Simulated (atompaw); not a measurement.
# How hard is this manganese (Mn) PAW (atompaw) potential?

| Property | Result |
| --- | --- |
| Element | manganese (Mn) |
| Generator | atompaw 4.2.0.5 |
| Type | PAW |
| Functional | PBE |
| Relativity | scalar-relativistic |
| Frozen core | [Ne] |
| Valence charge | 15 |
| Reference configuration | 3s2 3p6 3d5 4s1.75 4p0.25 |
| Partial waves | 3s (bound): rc 1.15 bohr; 4s (bound): rc 2.30 bohr; 3p (bound): rc 1.55 bohr; 4p (bound): rc 2.30 bohr; 3d (bound): rc 2.30 bohr; 3d channel at -0.05 Ry: rc 2.30 bohr |
| Local potential | troulliermartins scheme with l = 3 at 0 Ry, radius 1.60 bohr |
| Core correction | smooth core density matched at 1.75 bohr |
| Augmentation charge | sinc compensation charge, radius 1.90 bohr; PAW radius 2.30 bohr; waves and projectors: custom polynom vanderbiltortho |

The pseudo-atom Hamiltonian at the reference potential is diagonalised in spherical Bessel functions j_l(qr) that vanish at 20 bohr, with q² up to the cutoff. All-electron valence levels (Ry): 3s -6.3438, 4s -0.3953, 3p -4.0444, 4p -0.1163, 3d -0.5284.

Question: How do the lowest levels (Ry) of each channel move with the cutoff, and are there ghosts?

Answer:

| cutoff (Ry) | s #1 | s #2 | s #3 | p #1 | p #2 | p #3 | d #1 | f #1 | Σ f·Δε (mRy) |
| --- | --- | --- | --- | --- | --- | --- | --- | --- | --- |
| 8 | -4.1624 | -0.3934 | -0.0113 | -0.8452 | -0.1143 | 0.0332 | -0.1625 | 0.0974 | 25391.7 |
| 12 | -5.8186 | -0.3952 | -0.0115 | -0.9037 | -0.1160 | 0.0328 | -0.4934 | 0.0974 | 20070.5 |
| 15 | -6.1026 | -0.3952 | -0.0115 | -2.0699 | -0.1161 | 0.0327 | -0.5214 | 0.0974 | 12364.4 |
| 21 | -6.3165 | -0.3953 | -0.0115 | -3.8724 | -0.1162 | 0.0325 | -0.5273 | 0.0974 | 1092.6 |
| 25 | -6.3341 | -0.3953 | -0.0115 | -4.0254 | -0.1163 | 0.0325 | -0.5275 | 0.0974 | 138.0 |
| 35 | -6.3433 | -0.3953 | -0.0115 | -4.0421 | -0.1163 | 0.0325 | -0.5283 | 0.0974 | 15.4 |
| 45 | -6.3434 | -0.3953 | -0.0115 | -4.0432 | -0.1163 | 0.0325 | -0.5283 | 0.0974 | 8.7 |
| 50 | -6.3436 | -0.3953 | -0.0115 | -4.0437 | -0.1163 | 0.0325 | -0.5284 | 0.0974 | 4.9 |
| 60 | -6.3438 | -0.3953 | -0.0115 | -4.0443 | -0.1163 | 0.0325 | -0.5284 | 0.0974 | 1.2 |
| 70 | -6.3438 | -0.3953 | -0.0115 | -4.0443 | -0.1163 | 0.0325 | -0.5284 | 0.0974 | 0.7 |
| 90 | -6.3438 | -0.3953 | -0.0115 | -4.0444 | -0.1163 | 0.0325 | -0.5284 | 0.0974 | 0.3 |
| 400 | -6.3438 | -0.3953 | -0.0115 | -4.0444 | -0.1163 | 0.0325 | -0.5284 | 0.0974 | 0.0 |

Result: no extra level below or beside the all-electron valence levels (s, p, d, f tested); 10 mRy is reached at 45 Ry and 1 mRy at 70 Ry.

The atompaw run behind this needed 5 s on one thread (processor not recorded).
